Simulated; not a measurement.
Two structures of CH6BFO2, singlet, reached by relaxing down either side of one saddle point (PBE0-D4/def2-TZVP). Energies are electronic, without zero-point energy. Computed with an electronic-structure code (basis: def2-TZVPP and def2-QZVPP); correlated methods freeze the cores. Extrapolation: Hartree–Fock as exp(−7.88 √X), correlation as X^−2.97. First:

```xyz
11
angstrom
B -0.4966 -0.3479 -0.2321
C 0.3576 -0.4982 1.0697
O -1.5248 -1.1676 -0.5926
O -0.2210 0.6765 -1.1086
H 0.9881 1.7914 -0.8606
F 1.6903 2.3789 -0.6431
H -0.2767 -0.4518 1.9604
H 0.8600 -1.4703 1.0949
H 1.1192 0.2773 1.1562
H -1.6968 -1.8725 0.0338
H -0.7991 0.6842 -1.8777
```

Second:

B1  (-0.523, 0.177, -1.468)
C2  (0.931, -0.022, 1.648)
O3  (-1.104, -1.046, -1.332)
O4  (-1.159, 1.309, -1.093)
H5  (1.526, 0.247, 0.774)
F6  (0.699, 0.292, -1.988)
H7  (0.168, -0.747, 1.366)
H8  (1.580, -0.457, 2.407)
H9  (0.453, 0.873, 2.045)
H10  (-0.542, -1.764, -1.634)
H11  (-2.029, 1.137, -0.725)
(Å)

Question: Which bonds change from the first to the second?

Answer: CH₅BO₂ ([CH3][B]([OH])[OH]) + HF → BH₂O₂F ([OH][B]([OH])[F]) + CH₄; bonds formed: B1–F6, C2–H5; bonds broken: B1–C2, H5–F6.

Question: Give the saddle point's structure and its height above each. (Judge from chemistry; the value comes from the calculation.)

Answer: Computed: 1.967 eV above the first and 3.037 eV above the second (CCSD(T) at an estimated basis limit (MP2 extrapolated from triple and quadruple zeta, plus CCSD(T) − MP2 in triple zeta)).
```
atom    x (Å)    y (Å)    z (Å)
  B1  -0.3467   0.0764  -0.4618
  C2   0.4961  -0.0332   1.0956
  O3  -0.7726  -1.1197  -0.9897
  O4  -1.1862   1.1565  -0.4398
  H5   1.0658   0.3342  -0.0856
  F6   1.1206   0.4902  -1.2496
  H7  -0.4801  -0.1841   1.5592
  H8   1.0973  -0.9214   1.2922
  H9   0.9225   0.8421   1.5925
 H10  -0.0679  -1.7397  -1.1810
 H11  -1.8486   1.0989  -1.1320
```

The T1 diagnostic stays at or below 0.013. The start structure is not quite a true minimum (one mode of 33i cm⁻¹). The end structure is not quite a true minimum (one mode of 39i cm⁻¹).

Labels in which every atom is bracketed show which atoms are joined, not bond orders.

For scale, one of the runs: CCSD(T)/def2-TZVPP, 239 basis functions, launched by `dft run in.yaml --threads 4 --pin off --events-out ev --progress --plain --max-ram 9574MiB`. The run took 92 s on 4 CPU threads of an Intel Xeon Platinum 8259CL (shared host), with 5 GiB of host memory at its peak.
